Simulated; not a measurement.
Coupled-cluster diagnostics for Si(CF3)H3 (CH₃F₃Si).

Geometry of the singlet (PBE0-D4/def2-SVP):

```xyz
8

C    -0.606   -0.711    0.175
F    -0.440   -1.725   -0.687
F    -1.881   -0.309    0.074
F    -0.442   -1.208    1.410
Si    0.626    0.735   -0.181
H     0.326    1.831    0.780
H     0.411    1.176   -1.586
H     2.006    0.211    0.014
```

Correlated methods freeze 9 core orbitals. Another isomer (singlet) lies 6.44 eV lower at PBE0-D4/def2-TZVP; other spin states weren't run for this one.

Estimate the CCSD(T) correlation energy, the shares of MP2 and (T), T1 and the reference's ⟨S²⟩ for: charge 0, singlet, own geometry in def2-SVP; and the rough time on 2 threads of AMD EPYC 9R45 on a shared host.


| state | basis | correlation (eV) | MP2 share (%) | (T) share (%) | T1 | ⟨S²⟩ (pure) | wall time |
| --- | --- | --- | --- | --- | --- | --- | --- |
| charge 0, singlet, own geometry | def2-SVP | -22.606 | 93.9 | 2.0 | 0.012 | 0.00 (0.00) | 2.2 s |
Customary marks for T1 are 0.02 (closed shells), 0.045 (open shells) and about 0.05 (3d metals). T1 stays under 0.02 throughout.
